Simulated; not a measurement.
K V, 15 electrons, occupied as [Ne] 3s2 3p3. Calculated with a radial shooting solver on a logarithmic mesh with Libxc functionals: scalar-relativistic Kohn-Sham, PBE, spin-unpolarised, spherical densities, finite nucleus; Fermi nuclear charge, rms radius 3.4349 fm.

Radial electron density D(r) = 4 pi r^2 rho(r):

```
   r/bohr * D(r) (the largest magnitude, 22.7, reaches the edge; | marks zero)
 0.002645 |*
 0.002982 |*
 0.003336 |*
 0.003761 | *
 0.004207 | *
 0.004743 |  *
 0.005348 |  *
 0.005981 |   *
 0.006744 |    *
 0.007543 |     *
 0.008505 |       *
 0.009513 |        *
  0.01073 |          *
  0.01209 |            *
  0.01353 |               *
  0.01525 |                  *
  0.01706 |                     *
  0.01923 |                        *
  0.02169 |                            *
  0.02426 |                                *
  0.02735 |                                    *
  0.03059 |                                        *
  0.03449 |                                            *
  0.03889 |                                                *
  0.04349 |                                                  *
  0.04904 |                                                    *
  0.05485 |                                                     *
  0.06185 |                                                    *
  0.06917 |                                                   *
  0.07799 |                                                *
  0.08794 |                                             *
  0.09836 |                                         *
   0.1109 |                                       *
    0.124 |                                     *
   0.1399 |                                     *
   0.1577 |                                       *
   0.1764 |                                          *
   0.1989 |                                               *
   0.2224 |                                                   *
   0.2508 |                                                     *
   0.2805 |                                                      *
   0.3163 |                                                    *
   0.3566 |                                              *
   0.3989 |                                       *
   0.4497 |                               *
    0.503 |                       *
   0.5672 |                *
   0.6395 |            *
   0.7153 |           *
   0.8064 |           *
    0.902 |           *
    1.017 |            *
    1.147 |           *
    1.283 |          *
    1.446 |       *
    1.617 |     *
    1.824 |  *
     2.04 | *
      2.3 |*
    2.593 *
      2.9 *
     3.27 *
    3.658 *
    4.124 *
```

D(r) has 3 maxima, at r = 0.0553, 0.272, 1.02 bohr, and minima at 0.131, 0.756 bohr, inside which lie 2.16, 10.42 electrons.

Run time: the calculation behind this took 0.06 s of wall time on one thread (processor not recorded).
